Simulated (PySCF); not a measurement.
ClCs, charge -1, doublet, at the geometry of the source list (a state made from the parent by changing its charge; the spin is typed, not shown lowest) (core potentials on Cs); M062X/def2-SVP, C-PCM(methanol) (PySCF).

Input for PySCF:
```python
from pyscf import gto, scf, dft, solvent

mol = gto.M(
    atom='''
Cs   -0.860400   -0.801200   -0.827100
Cl    0.860400    0.801200    0.827100
''',
    basis='def2-svp',
    ecp={'Cs': 'def2-svp'},
    charge=-1,
    spin=1,
    verbose=4,
)

mf = dft.UKS(mol)
mf.xc = 'm062x'
mf = mf.PCM()
mf.with_solvent.method = 'C-PCM'
mf.with_solvent.eps = 32.613
mf.kernel()
```

It wrote (shortened):

```
PySCF version 2.14.0

[INPUT] verbose = 4
[INPUT] num. atoms = 2
[INPUT] num. electrons = 27
[INPUT] charge = -1
[INPUT] spin (= nelec alpha-beta = 2S) = 1
[INPUT] symmetry False subgroup None
[INPUT] Mole.unit = angstrom
[INPUT] Symbol           X                Y                Z      unit          X                Y                Z       unit  Magmom
[INPUT]  1 Cs    -0.860400000000  -0.801200000000  -0.827100000000 AA   -1.625920357576  -1.514048571002  -1.562992477628 Bohr   0.0
[INPUT]  2 Cl     0.860400000000   0.801200000000   0.827100000000 AA    1.625920357576   1.514048571002   1.562992477628 Bohr   0.0

nuclear repulsion = 28.1621274031278
number of shells = 18
number of NR pGTOs = 71
number of NR cGTOs = 42
basis = def2-svp
ecp = {'Cs': 'def2-svp'}

******** <class 'pyscf.solvent._attach_solvent.PCMUKS'> ********
method = PCMUKS
initial guess = minao
damping factor = 0
level_shift factor = 0
DIIS = <class 'pyscf.scf.diis.CDIIS'>
diis_start_cycle = 1
diis_space = 8
diis_damp = 0
SCF conv_tol = 1e-09
SCF conv_tol_grad = None
SCF max_cycles = 50
direct_scf = True
direct_scf_tol = 1e-13
number electrons alpha = 14  beta = 13
XC library pyscf.dft.libxc version 7.1.2
    S. Lehtola, C. Steigemann, M. J. T. Oliveira, and M. A. L. Marques,  SoftwareX 7, 1–5 (2018)
XC functionals = m062x
    Y. Zhao and D. G. Truhlar,  Theor. Chem. Acc. 120, 215 (2008)
    Y. Zhao and D. G. Truhlar,  Theor. Chem. Acc. 120, 215 (2008)
radial grids:
    Treutler-Ahlrichs [JCP 102, 346 (1995); DOI:10.1063/1.469408] (M4) radial grids

becke partition: Becke, JCP 88, 2547 (1988); DOI:10.1063/1.454033
pruning grids: <function nwchem_prune>
grids dens level: 3
symmetrized grids: False
atomic radii adjust function: <function treutler_atomic_radii_adjust>
small_rho_cutoff = 0
******** <class 'pyscf.solvent.pcm.PCM'> (In testing) ********

WARN: PCM is an experimental feature. It is still in testing.
Features and APIs may be changed in the future.

lebedev_order = 29 (302 grids per sphere)
eps = 32.613
frozen = False
Set gradient conv threshold to 3.16228e-05
tot grids = 42592
PCM E_diel = -0.0218282200323124
Solvent Energy = -0.0218282200323124
init E= -476.742778610396

PCM E_diel = -0.0813818530523863
Solvent Energy = -0.0813818530523863
cycle= 1 E= -480.211912829494  delta_E= -3.47  |g|= 0.311  |ddm|= 1.98
PCM E_diel = -0.0697225087307605
Solvent Energy = -0.0697225087307605
cycle= 2 E= -480.266118670177  delta_E= -0.0542  |g|= 0.194  |ddm|= 1.54
PCM E_diel = -0.0722998623692708
Solvent Energy = -0.0722998623692708
cycle= 3 E= -480.285749581582  delta_E= -0.0196  |g|= 0.0193  |ddm|= 0.325
PCM E_diel = -0.0703984383843585
Solvent Energy = -0.0703984383843585
cycle= 4 E= -480.286420746805  delta_E= -0.000671  |g|= 0.00756  |ddm|= 0.127

PCM E_diel = -0.0698285941666163
Solvent Energy = -0.0698285941666163
cycle= 5 E= -480.286595695848  delta_E= -0.000175  |g|= 0.0032  |ddm|= 0.0694

PCM E_diel = -0.0692685330209959
Solvent Energy = -0.0692685330209959
cycle= 6 E= -480.286675906241  delta_E= -8.02e-05  |g|= 0.0014  |ddm|= 0.0517

PCM E_diel = -0.0689357468091917
Solvent Energy = -0.0689357468091917
cycle= 7 E= -480.286696404728  delta_E= -2.05e-05  |g|= 0.000515  |ddm|= 0.0282

PCM E_diel = -0.0688945490163951
Solvent Energy = -0.0688945490163951
cycle= 8 E= -480.28669890277  delta_E= -2.5e-06  |g|= 0.00026  |ddm|= 0.00648

PCM E_diel = -0.0688363826291921
Solvent Energy = -0.0688363826291921
cycle= 9 E= -480.286699820152  delta_E= -9.17e-07  |g|= 0.000148  |ddm|= 0.00469

PCM E_diel = -0.0688109678932794
Solvent Energy = -0.0688109678932794
cycle= 10 E= -480.286700262872  delta_E= -4.43e-07  |g|= 4.45e-05  |ddm|= 0.0043

PCM E_diel = -0.0687974151353733
Solvent Energy = -0.0687974151353733
cycle= 11 E= -480.286700291073  delta_E= -2.82e-08  |g|= 1.16e-05  |ddm|= 0.00123

PCM E_diel = -0.0687949758850002
Solvent Energy = -0.0687949758850002
cycle= 12 E= -480.286700291845  delta_E= -7.73e-10  |g|= 4.16e-06  |ddm|= 0.000285

PCM E_diel = -0.0687949976049766
Solvent Energy = -0.0687949976049766
Extra cycle  E= -480.286700291946  delta_E= -1.01e-10  |g|= 1.96e-06  |ddm|= 4.3e-05
converged SCF energy = -480.286700291946  <S^2> = 0.75268788  2S+1 = 2.0026861
```
